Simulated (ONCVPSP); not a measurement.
Ni ONCV: all-electron and pseudo phase curves

ONCVPSP 4.0.1 input, shortened (lines: element, Z, core and valence counts, functional; n l f; lmax; l rc ep ncon nbas qcut; lloc lpopt rc5 dvloc0; l nproj debl; icmod fcfact rcfact), LDA (Perdew-Wang 92), scalar-relativistic:

```
  Ni 28.00    3    4  -001012      upf
    1    0    2.00
    2    0    2.00
    2    1    6.00
    3    0    2.00
    3    1    6.00
    3    2    8.00
    4    0    1.00
    2
    0    1.05    0.00    5    8    9.70
    1    1.20    0.00    4    9   11.60
    2    1.60    0.00    3    7   10.40
    4    5    0.95    2.00
    0    2    0.80
    1    2    1.50
    2    2    3.00
    3    1.75    1.75
```

In the p channel the program set the typed energies aside and used -2.957, 0.250 Ha.

The phase is arctan(r·R′/R) of the radial function R(r), unwrapped; energies in Ha, scanned from -6 to 5 Ha. A pole is an energy at which the radial function vanishes at the test radius. The pseudo phase is shifted by a multiple of π to meet the all-electron one at the reference energy, and phase errors are pseudo minus all-electron; the curves can meet again beyond the range given. Levels narrower than the energy grid can be missing from the lists of poles.

For each channel, where are the poles, and over which energies does the pseudopotential scatter like the atom?

```
channel  radius (bohr)  reference energy (Ha)  poles, all-electron  poles, pseudo  unbroken range about the reference energy with phases within 0.05 rad  phase error 1 Ha above the reference energy (rad)
      s           1.06                  -0.50                -2.60          -2.60                                                        the whole range                                             +0.000
      p           1.22                  -2.96                -2.00          -2.00                                                        the whole range                                             -0.000
      d           1.63                  -0.67                -0.30          -0.30                                                        the whole range                                             +0.001
```

Phases in the s channel:

| E (Ha) | all-electron | pseudo |
| --- | --- | --- |
| -5.96 | -0.176 | -0.176 |
| -5.68 | -0.476 | -0.476 |
| -5.40 | -0.737 | -0.737 |
| -5.12 | -0.940 | -0.940 |
| -4.84 | -1.093 | -1.093 |
| -4.56 | -1.208 | -1.208 |
| -4.28 | -1.296 | -1.296 |
| -4.00 | -1.365 | -1.365 |
| -3.72 | -1.421 | -1.421 |
| -3.44 | -1.467 | -1.467 |
| -3.16 | -1.506 | -1.506 |
| -2.88 | -1.540 | -1.540 |
| -2.60 | -1.570 | -1.570 |
| -2.32 | -1.597 | -1.597 |
| -2.04 | -1.622 | -1.622 |
| -1.76 | -1.645 | -1.645 |
| -1.48 | -1.667 | -1.667 |
| -1.20 | -1.688 | -1.688 |
| -0.92 | -1.708 | -1.708 |
| -0.64 | -1.728 | -1.728 |
| -0.36 | -1.748 | -1.748 |
| -0.08 | -1.768 | -1.768 |
| 0.20 | -1.789 | -1.789 |
| 0.48 | -1.810 | -1.810 |
| 0.76 | -1.833 | -1.833 |
| 1.04 | -1.857 | -1.857 |
| 1.32 | -1.883 | -1.883 |
| 1.60 | -1.911 | -1.911 |
| 1.88 | -1.942 | -1.942 |
| 2.16 | -1.976 | -1.976 |
| 2.44 | -2.015 | -2.015 |
| 2.72 | -2.059 | -2.060 |
| 3.00 | -2.110 | -2.111 |
| 3.28 | -2.169 | -2.171 |
| 3.56 | -2.239 | -2.241 |
| 3.84 | -2.322 | -2.326 |
| 4.12 | -2.422 | -2.427 |
| 4.40 | -2.542 | -2.549 |
| 4.68 | -2.685 | -2.695 |
| 4.96 | -2.850 | -2.864 |

The ONCVPSP run behind this took 3 s of wall time on one thread (processor not recorded).
